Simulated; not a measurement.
Molecular dynamics of Cl₂H₂OSn

Input:

```yaml
crystal:
  periodic: [false, false, false]
  atoms:
    - { symbol: Sn, position_ang: [0.004674, 0.00474, 0.244125] }
    - { symbol: H, position_ang: [0.305044, 0.231502, 1.905049] }
    - { symbol: Cl, position_ang: [1.995531, -0.123066, -1.012233] }
    - { symbol: Cl, position_ang: [-1.264354, 1.763223, -0.68086] }
    - { symbol: O, position_ang: [-0.995383, -1.68592, 0.034483] }
    - { symbol: H, position_ang: [-1.209012, -1.888278, -0.888564] }
basis:
  gaussian: { orbitals: def2-SVP }
hamiltonian:
  xc: b3lyp
md:
  timestep: 0.5
  n_steps: 250
  ensemble: nvt_nose_hoover
  temperature: 300.0
  initial_velocities: maxwell_boltzmann
  seed: 990645
  nose_hoover: { tau: 300.0, chain_length: 3 }
```

Command:

```bash
$ dft run input.yaml --threads 2 --pin off --max-ram 3072MiB --backend cpu --events-out ev --progress --plain --runs-dir out
```

It starts from a relaxed structure.

Output, in part (one step line in 5, the closing report, with atoms numbered from 0):

```
md step     0: t =     0.00 fs  T =   300.0 K  F+E_penalty+E_count = -32951.95771160 eV  E_kin = 0.155112 eV  conserved = -32951.80259960 eV  (27 SCF iters)
md step     5: t =     2.50 fs  T =   256.9 K  F+E_penalty+E_count = -32951.93504771 eV  E_kin = 0.132812 eV  conserved = -32951.80223604 eV  (25 SCF iters)
md step    10: t =     5.00 fs  T =   230.2 K  F+E_penalty+E_count = -32951.92153806 eV  E_kin = 0.119037 eV  conserved = -32951.80250430 eV  (32 SCF iters)
md step    15: t =     7.50 fs  T =   166.8 K  F+E_penalty+E_count = -32951.88856309 eV  E_kin = 0.086240 eV  conserved = -32951.80233193 eV  (25 SCF iters)
md step    20: t =    10.00 fs  T =   103.2 K  F+E_penalty+E_count = -32951.85564025 eV  E_kin = 0.053351 eV  conserved = -32951.80230548 eV  (24 SCF iters)
md step    25: t =    12.50 fs  T =    63.8 K  F+E_penalty+E_count = -32951.83534046 eV  E_kin = 0.033003 eV  conserved = -32951.80236147 eV  (24 SCF iters)
md step    30: t =    15.00 fs  T =    47.2 K  F+E_penalty+E_count = -32951.82658139 eV  E_kin = 0.024413 eV  conserved = -32951.80220208 eV  (24 SCF iters)
md step    35: t =    17.50 fs  T =    76.1 K  F+E_penalty+E_count = -32951.84183429 eV  E_kin = 0.039367 eV  conserved = -32951.80251493 eV  (32 SCF iters)
md step    40: t =    20.00 fs  T =    80.4 K  F+E_penalty+E_count = -32951.84369232 eV  E_kin = 0.041591 eV  conserved = -32951.80216913 eV  (24 SCF iters)
md step    45: t =    22.50 fs  T =   150.0 K  F+E_penalty+E_count = -32951.87996124 eV  E_kin = 0.077563 eV  conserved = -32951.80250519 eV  (32 SCF iters)
md step    50: t =    25.00 fs  T =   189.2 K  F+E_penalty+E_count = -32951.90001098 eV  E_kin = 0.097815 eV  conserved = -32951.80236299 eV  (32 SCF iters)
md step    55: t =    27.50 fs  T =   207.4 K  F+E_penalty+E_count = -32951.90934988 eV  E_kin = 0.107251 eV  conserved = -32951.80234760 eV  (32 SCF iters)
md step    60: t =    30.00 fs  T =   218.3 K  F+E_penalty+E_count = -32951.91497990 eV  E_kin = 0.112872 eV  conserved = -32951.80244268 eV  (25 SCF iters)
md step    65: t =    32.50 fs  T =   202.7 K  F+E_penalty+E_count = -32951.90664806 eV  E_kin = 0.104820 eV  conserved = -32951.80225743 eV  (24 SCF iters)
md step    70: t =    35.00 fs  T =   186.7 K  F+E_penalty+E_count = -32951.89859480 eV  E_kin = 0.096548 eV  conserved = -32951.80256546 eV  (32 SCF iters)
md step    75: t =    37.50 fs  T =   113.1 K  F+E_penalty+E_count = -32951.86007905 eV  E_kin = 0.058485 eV  conserved = -32951.80218471 eV  (24 SCF iters)
md step    80: t =    40.00 fs  T =    94.0 K  F+E_penalty+E_count = -32951.85040781 eV  E_kin = 0.048601 eV  conserved = -32951.80245357 eV  (32 SCF iters)
md step    85: t =    42.50 fs  T =    73.4 K  F+E_penalty+E_count = -32951.83962715 eV  E_kin = 0.037969 eV  conserved = -32951.80234925 eV  (24 SCF iters)
md step    90: t =    45.00 fs  T =    68.9 K  F+E_penalty+E_count = -32951.83713726 eV  E_kin = 0.035628 eV  conserved = -32951.80224831 eV  (24 SCF iters)
md step    95: t =    47.50 fs  T =   109.8 K  F+E_penalty+E_count = -32951.85839550 eV  E_kin = 0.056756 eV  conserved = -32951.80243459 eV  (24 SCF iters)
md step   100: t =    50.00 fs  T =   144.9 K  F+E_penalty+E_count = -32951.87625538 eV  E_kin = 0.074931 eV  conserved = -32951.80221692 eV  (24 SCF iters)
md step   105: t =    52.50 fs  T =   199.5 K  F+E_penalty+E_count = -32951.90466803 eV  E_kin = 0.103160 eV  conserved = -32951.80253606 eV  (32 SCF iters)
md step   110: t =    55.00 fs  T =   202.9 K  F+E_penalty+E_count = -32951.90593066 eV  E_kin = 0.104884 eV  conserved = -32951.80223345 eV  (24 SCF iters)
md step   115: t =    57.50 fs  T =   228.2 K  F+E_penalty+E_count = -32951.91912954 eV  E_kin = 0.117995 eV  conserved = -32951.80250518 eV  (33 SCF iters)
md step   120: t =    60.00 fs  T =   202.6 K  F+E_penalty+E_count = -32951.90559689 eV  E_kin = 0.104734 eV  conserved = -32951.80241260 eV  (32 SCF iters)
md step   125: t =    62.50 fs  T =   151.0 K  F+E_penalty+E_count = -32951.87861711 eV  E_kin = 0.078062 eV  conserved = -32951.80226449 eV  (24 SCF iters)
md step   130: t =    65.00 fs  T =   127.8 K  F+E_penalty+E_count = -32951.86670991 eV  E_kin = 0.066090 eV  conserved = -32951.80244939 eV  (24 SCF iters)
md step   135: t =    67.50 fs  T =    90.2 K  F+E_penalty+E_count = -32951.84687996 eV  E_kin = 0.046616 eV  conserved = -32951.80220049 eV  (24 SCF iters)
md step   140: t =    70.00 fs  T =    82.7 K  F+E_penalty+E_count = -32951.84321422 eV  E_kin = 0.042753 eV  conserved = -32951.80248431 eV  (32 SCF iters)
md step   145: t =    72.50 fs  T =    61.1 K  F+E_penalty+E_count = -32951.83168371 eV  E_kin = 0.031600 eV  conserved = -32951.80217590 eV  (24 SCF iters)
md step   150: t =    75.00 fs  T =   106.8 K  F+E_penalty+E_count = -32951.85548627 eV  E_kin = 0.055223 eV  conserved = -32951.80245279 eV  (32 SCF iters)
md step   155: t =    77.50 fs  T =   138.5 K  F+E_penalty+E_count = -32951.87169081 eV  E_kin = 0.071619 eV  conserved = -32951.80239733 eV  (32 SCF iters)
md step   160: t =    80.00 fs  T =   160.8 K  F+E_penalty+E_count = -32951.88289989 eV  E_kin = 0.083157 eV  conserved = -32951.80225658 eV  (24 SCF iters)
md step   165: t =    82.50 fs  T =   209.9 K  F+E_penalty+E_count = -32951.90830023 eV  E_kin = 0.108540 eV  conserved = -32951.80249617 eV  (32 SCF iters)
md step   170: t =    85.00 fs  T =   217.0 K  F+E_penalty+E_count = -32951.91141979 eV  E_kin = 0.112205 eV  conserved = -32951.80222785 eV  (24 SCF iters)
md step   175: t =    87.50 fs  T =   226.9 K  F+E_penalty+E_count = -32951.91650319 eV  E_kin = 0.117296 eV  conserved = -32951.80251049 eV  (32 SCF iters)
md step   180: t =    90.00 fs  T =   194.9 K  F+E_penalty+E_count = -32951.89942185 eV  E_kin = 0.100761 eV  conserved = -32951.80223374 eV  (23 SCF iters)
md step   185: t =    92.50 fs  T =   192.0 K  F+E_penalty+E_count = -32951.89787660 eV  E_kin = 0.099271 eV  conserved = -32951.80244644 eV  (28 SCF iters)
md step   190: t =    95.00 fs  T =   166.0 K  F+E_penalty+E_count = -32951.88414939 eV  E_kin = 0.085813 eV  conserved = -32951.80241195 eV  (23 SCF iters)
md step   195: t =    97.50 fs  T =   136.9 K  F+E_penalty+E_count = -32951.86871476 eV  E_kin = 0.070799 eV  conserved = -32951.80221003 eV  (24 SCF iters)
md step   200: t =   100.00 fs  T =   157.1 K  F+E_penalty+E_count = -32951.87924478 eV  E_kin = 0.081230 eV  conserved = -32951.80251282 eV  (32 SCF iters)
md step   205: t =   102.50 fs  T =   139.4 K  F+E_penalty+E_count = -32951.86955140 eV  E_kin = 0.072069 eV  conserved = -32951.80220421 eV  (32 SCF iters)
md step   210: t =   105.00 fs  T =   140.9 K  F+E_penalty+E_count = -32951.87035320 eV  E_kin = 0.072840 eV  conserved = -32951.80245393 eV  (32 SCF iters)
md step   215: t =   107.50 fs  T =   128.2 K  F+E_penalty+E_count = -32951.86338595 eV  E_kin = 0.066274 eV  conserved = -32951.80225188 eV  (24 SCF iters)
md step   220: t =   110.00 fs  T =   145.3 K  F+E_penalty+E_count = -32951.87214600 eV  E_kin = 0.075106 eV  conserved = -32951.80241260 eV  (32 SCF iters)
md step   225: t =   112.50 fs  T =   141.3 K  F+E_penalty+E_count = -32951.86987674 eV  E_kin = 0.073036 eV  conserved = -32951.80243908 eV  (32 SCF iters)
md step   230: t =   115.00 fs  T =   123.7 K  F+E_penalty+E_count = -32951.86031516 eV  E_kin = 0.063947 eV  conserved = -32951.80219796 eV  (24 SCF iters)
md step   235: t =   117.50 fs  T =   154.9 K  F+E_penalty+E_count = -32951.87653204 eV  E_kin = 0.080080 eV  conserved = -32951.80251660 eV  (32 SCF iters)
md step   240: t =   120.00 fs  T =   142.5 K  F+E_penalty+E_count = -32951.86952501 eV  E_kin = 0.073662 eV  conserved = -32951.80219773 eV  (24 SCF iters)
md step   245: t =   122.50 fs  T =   150.5 K  F+E_penalty+E_count = -32951.87362377 eV  E_kin = 0.077789 eV  conserved = -32951.80244270 eV  (25 SCF iters)
md step   250: t =   125.00 fs  T =   140.0 K  F+E_penalty+E_count = -32951.86775261 eV  E_kin = 0.072366 eV  conserved = -32951.80225373 eV  (28 SCF iters)
Total energy: -32951.86799382 eV, -1210.9588131947 hartree
Atom 0 at     0.007681     0.013390     0.250638 Å, force    -0.658377    -0.566200    -0.675425 eV/Å
Atom 1 at     0.165461     0.357956     1.893019 Å, force     0.188529    -0.059021     0.272691 eV/Å
Atom 2 at     2.003355    -0.156174    -1.015643 Å, force    -0.162100     0.084959     0.192187 eV/Å
Atom 3 at    -1.292381     1.795023    -0.683616 Å, force     0.239394    -0.398457     0.093745 eV/Å
Atom 4 at    -0.952358    -1.764112     0.000290 Å, force    -0.004314     1.054181    -0.673574 eV/Å
Atom 5 at    -1.395875    -1.746312    -0.884031 Å, force     0.396868    -0.115462     0.790377 eV/Å
Dipole moment:    -0.056687    -0.018386     0.207326 e Å
```

The run went to its last step. The conserved energy stayed within 0.077 meV per atom of its start (net change 0.058 meV per atom), so the integration is sound. The mean temperature of the second half is 51 % below the set value. A run of 0.12 ps of so small a system gives no equilibrium averages.

The same pairs are bonded in the first frame and the last. Pairs count as bonded within 1.25 times the sum of covalent radii (0.12 Å more for H–H).

Last frame:

```xyz
6
Properties=species:S:1:pos:R:3
Sn 0.008 0.013 0.251
H 0.166 0.358 1.893
Cl 2.003 -0.156 -1.016
Cl -1.292 1.795 -0.684
O -0.952 -1.764 0.000
H -1.396 -1.746 -0.884
```

Run time: 9.1 min on 2 threads of Arm Neoverse V1, on a shared host, peak memory 0.19 GiB.
